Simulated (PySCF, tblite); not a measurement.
Isomers of C5H10Cl2OSi, one GFN2-xTB conformer each. Single-point energies are computed at PBE0/pcSseg-1 (PySCF, gas phase, no added dispersion term), electronic only.

Question: Rank them by PBE0/pcSseg-1 energy, lowest first (kcal/mol).
A. `[CH3:1]/[C:2](=[C:3](\[SiH3:4])[CH2:5][OH:6])[CH:7]([Cl:8])[Cl:9]` with C2–C3–C5–O6 158°, C3–C5–O6–H 167°, C1–C2–C7–Cl8 -128°
B. `[CH3:1][C:2](=[O:3])[CH2:4][CH2:5][SiH2:6][CH:7]([Cl:8])[Cl:9]` with C1–C2–C4–C5 159°, C2–C4–C5–Si6 36°, C4–C5–Si6–C7 153°, C5–Si6–C7–Cl8 57°
C. `[OH:1][CH2:2][C@@H:3]([Cl:4])[C@H:5]([Cl:6])[C@H:7]1[CH2:8][SiH2:9]1` with H–O1–C2–C3 -59°, O1–C2–C3–Cl4 65°, C2–C3–C5–Cl6 -55°, C3–C5–C7–C8 -160°

Answer: B (0.0), C (28.5), A (31.6).

As drawn, the lowest has a C=O bond, which the highest lacks; the highest has an O–H bond and a C=C bond outside aromatic rings, which the lowest lacks. GFN2-xTB itself gives, in the same order: 0.0, 26.5, 12.7. Both levels put the same isomer lowest; measured from each level's own lowest isomer, the values differ by up to 18.9 kcal/mol (C/C(=C(\[SiH3])CO)C(Cl)Cl: 12.7 against 31.6).

Q: Which frontier levels, dipoles and rotational constants go with these structures?

A: 
```csv
SMILES,"HOMO (eV, PBE0/pcSseg-1)",LUMO (eV),dipole (D),"A, B, C (MHz)"
CC(=O)CC[SiH2]C(Cl)Cl,-7.26,-1.26,5.48,"1997, 464.3, 438.1"
OC[C@@H](Cl)[C@H](Cl)[C@H]1C[SiH2]1,-7.35,-0.32,2.81,"1313, 628.3, 539.3"
C/C(=C(\[SiH3])CO)C(Cl)Cl,-7.31,-1.06,0.70,"1310, 635.8, 580.5"
```

Q: What happens when harmonic zero-point energies from GFN2-xTB frequencies are added?

A: 
```
                             SMILES  ZPE (kcal/mol)  electronic (kcal/mol)  with ZPE (kcal/mol)
              CC(=O)CC[SiH2]C(Cl)Cl            85.9                    0.0                  0.0
OC[C@@H](Cl)[C@H](Cl)[C@H]1C[SiH2]1            86.2                   28.5                 28.8
          C/C(=C(\[SiH3])CO)C(Cl)Cl            83.9                   31.6                 29.5
```

The zero-point energies span 2.3 kcal/mol. The order is unchanged.

Wall time of the runs with 19 atoms in the input: PBE0/pcSseg-1 NMR shielding in PySCF (3 runs), 93 s to 1.8 min each. They ran on one thread of Arm Neoverse N1. The hosts were shared, so the times are rough.
